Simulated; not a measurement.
# C4H2Cl2Zr: where a starting geometry ends

The starting geometry of this gas-phase triplet was optimised with GFN2-xTB.

```csv
atom,x (Å),y (Å),z (Å)
C,0.5213,-2.3789,1.7363
C,0.0725,-1.4072,1.1807
C,0.7579,1.0807,-0.9231
C,1.6160,1.5788,-1.6088
Cl,-2.8266,-0.2473,-1.0232
Cl,-1.7477,1.8889,1.8477
Zr,-0.9982,0.3514,0.2769
H,0.8898,-3.2357,2.2353
H,2.3481,2.0373,-2.2191
```

Problem. Predict what becomes of its bonds when it is optimised with PBE0-D4/def2-SVP.

Solution. A new bond forms, giving a structure given below by its coordinates. Contacts that close: C2–C3 (3.33 → 1.64 Å).

The energy falls by 1.43 eV over 17 steps:

```csv
step,E − E(last) (eV)
1,1.427
3,0.817
5,0.562
6,0.401
8,0.076
10,0.026
12,0.007
13,0.002
15,0.000
17,0.000
```

Final geometry (Å):

```xyz
9

C     0.9445   -1.6744    1.0556
C     0.1858   -0.7543    0.6564
C     0.5248    0.4731   -0.3816
C     1.6067    0.7233   -0.9717
Cl   -3.1865   -0.2506   -1.1494
Cl   -1.9956    2.1141    2.0354
Zr   -1.5463    0.5515    0.3347
H     1.5765   -2.4712    1.4108
H     2.5233    0.9564   -1.4875
```

The end wasn't checked by frequencies. Open shells are spin-unrestricted. The triplet needn't be the ground state. Atoms past krypton carry core potentials, without spin–orbit terms. Run with an electronic-structure code, 3.2 min on 2 threads of Arm Neoverse V2, with other jobs on the host.
